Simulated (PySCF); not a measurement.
# Spinor energies of Cf⁹³⁺ (californium, charge +93)

Start: [He] 2s2 2p1; 2p3/2 filled at m_j = +3/2. Calculated with PySCF 2.14 in an even-tempered Gaussian basis (16 s from 100 bohr⁻², ratio 2.4; 14 p from 130 bohr⁻², ratio 2.4; 5 d from 410 bohr⁻², ratio 2.6; 4 f from 620 bohr⁻², ratio 2.6): generalised Hartree-Fock with the X2C-1e Hamiltonian and a Gaussian nucleus; one run each with spin-orbit coupling (SO) screened by Boettger's factors, then bare. This is a chosen level, not necessarily the ground level.

```
spinor shell  electrons  ε, screened SO (eV)  ε, bare SO (eV)  weight of nominal j (bare SO)  rms radius, bare SO (bohr)
       1s1/2          2            -149012.5        -149013.2                          1.000                      0.0137
       2s1/2          2             -37557.9         -37558.2                          1.000                      0.0543
       2p3/2          1             -31536.3         -31510.3                          1.000                      0.0543
```

| quantity | screened SO | bare SO |
| --- | --- | --- |
| E (hartree) | -15163.23659 | -15162.28019 |
| M_J | 3/2 | 3/2 |
| ⟨J²⟩ | 3.750 | 3.750 |
| ⟨L²⟩ | 2.000 | 2.000 |
| ⟨S²⟩ | 0.750 | 0.750 |

Each row is a mean over spinors that exchange with the open shell spreads, by up to 95.759 eV (2s1/2).

Breit and QED terms are absent; they matter most for the inner s and p1/2 levels.

Densities and radii are taken from the X2C orbitals without a picture-change correction, which distorts them close to the nucleus.
